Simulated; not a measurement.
Harmonic frequencies (cm⁻¹) at PBE0-D4/def2-TZVP from the program: 147, 170, 303, 447, 512, 721, 805, 820, 868, 984, 1070, 1182, 1194, 1280, 1503, 1621, 1845, 2574, 2672, 3088, 3195.

Which molecule is it?
A. `N=C1BCO1`
B. `BCOC#N`
C. `NB1CC1=O`
D. `BC(=O)N=C`

D.

Wall-clock times of runs on species here: PBE0-D4/def2-TZVP vibrational analysis (4 runs), 1.8 to 2 min each. They ran on 2 threads of Arm Neoverse V2. Shared hosts; development build.
